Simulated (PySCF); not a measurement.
**Radial density of Sg⁸⁷⁺ (seaborgium, charge +87)**

UHF, [Ar] 3d1, 2D determinant. Calculation: PySCF 2.14, in an even-tempered Gaussian basis (16 s from 34 bohr⁻², ratio 2.5; 10 p from 44 bohr⁻², ratio 2.5; 7 d from 44 bohr⁻², ratio 2.5; 4 f from 150 bohr⁻², ratio 2.7; 3 g from 230 bohr⁻², ratio 2.7); no relativity, point nucleus.

```json
{"r (bohr)": "0.000228", "4πr²ρ (e/bohr)": "0.5345", "4πr²(ρα − ρβ)": "0.0000"}
{"r (bohr)": "0.000383", "4πr²ρ (e/bohr)": "1.463", "4πr²(ρα − ρβ)": "0.0000"}
{"r (bohr)": "0.000644", "4πr²ρ (e/bohr)": "3.917", "4πr²(ρα − ρβ)": "0.0000"}
{"r (bohr)": "0.00108", "4πr²ρ (e/bohr)": "10.10", "4πr²(ρα − ρβ)": "0.0000"}
{"r (bohr)": "0.00182", "4πr²ρ (e/bohr)": "24.42", "4πr²(ρα − ρβ)": "-0.0001"}
{"r (bohr)": "0.00307", "4πr²ρ (e/bohr)": "53.14", "4πr²(ρα − ρβ)": "-0.0001"}
{"r (bohr)": "0.00516", "4πr²ρ (e/bohr)": "96.96", "4πr²(ρα − ρβ)": "-0.0002"}
{"r (bohr)": "0.00867", "4πr²ρ (e/bohr)": "133.9", "4πr²(ρα − ρβ)": "0.0012"}
{"r (bohr)": "0.0146", "4πr²ρ (e/bohr)": "131.8", "4πr²(ρα − ρβ)": "0.0247"}
{"r (bohr)": "0.0245", "4πr²ρ (e/bohr)": "139.0", "4πr²(ρα − ρβ)": "0.2955"}
{"r (bohr)": "0.0413", "4πr²ρ (e/bohr)": "176.7", "4πr²(ρα − ρβ)": "2.2024"}
{"r (bohr)": "0.0694", "4πr²ρ (e/bohr)": "93.79", "4πr²(ρα − ρβ)": "7.9363"}
{"r (bohr)": "0.117", "4πr²ρ (e/bohr)": "91.34", "4πr²(ρα − ρβ)": "8.6660"}
{"r (bohr)": "0.196", "4πr²ρ (e/bohr)": "24.02", "4πr²(ρα − ρβ)": "1.2629"}
{"r (bohr)": "0.330", "4πr²ρ (e/bohr)": "0.2568", "4πr²(ρα − ρβ)": "0.0115"}
```

A non-relativistic calculation at this Z misses sizeable relativistic shifts. Spin-orbit coupling, absent here, splits the open shell strongly.
